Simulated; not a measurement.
Reactions of `SBBCl`.

Calculated with an electronic-structure code (gas phase, PBE0-D4/def2-TZVP geometries, no zero-point term in ΔE). CCSD(T)/CBS adds triple-zeta CCSD(T) − MP2 to the extrapolated MP2 energy (def2 sets, frozen cores). This one scheme is used for every species, atoms too. No spin–orbit coupling; open shells (•) take unrestricted orbitals. Spin–orbit coupling would lower the free atoms: a little for B, Cl, S. For Se outer-core shells are correlated without core-valence functions, so the limit isn't a true one: a few kJ/mol of doubt a bond, and 10 to 20 or more in all where bonds break to atoms. Scalar relativity is left out up to krypton. One conformer a species, not always the lowest. Close contacts that the SMILES don't draw, and that count in the energies: B···O 1.69 Å in `OCBBCl`.

(1) Order these by ΔE at CCSD(T)/CBS, lowest first. (An estimate is asked.)
A. `SBBCl` → 2 B• + Cl• + 3 H• + S•
B. `SBBCl` + CH₃OH → `OCBBCl` + H₂S
C. `SBBCl` + HCl → `SBCl` + `BCl`
D. `SBBCl` + `CB[SiH3]` → `CB([SiH3])BS` + `BCl`
E. `SBBCl` + `NC[S][AlH2]` → `[AlH2][S]BS` + `NCBCl`
F. `SBBCl` + H₂ → `BBCl` + H₂S
G. `SBBCl` + `OCC(F)(F)F` → `FC(F)(F)COBCl` + `BS`
H. `SBBCl` + H₂Se → `ClBB[SeH]` + H₂S

Largest T1 diagnostic: 0.015, for `BS`.

Answers

(1) G (-147.1 kJ/mol), E (-131.5 kJ/mol), C (-92.2 kJ/mol), D (-13.4 kJ/mol), H (+1.1 kJ/mol), F (+79.8 kJ/mol), B (+97.1 kJ/mol), A (+2326.5 kJ/mol).

Wall-clock times of runs on species here (2 to 13 atoms): PBE0-D4/def2-TZVP relaxation (19 runs), 0.15 s to 2 min each on 2 to 4 threads, plus one NVIDIA H100 GPU for one of the runs; PBE0-D4/def2-TZVP vibrational analysis (16 runs), 0.15 s to 3.1 min each on 2 to 4 threads. They ran on various AMD EPYC, Arm Neoverse and Intel Xeon processors (where recorded). Some hosts and some GPUs were shared, so the times are rough. The program was a development build.
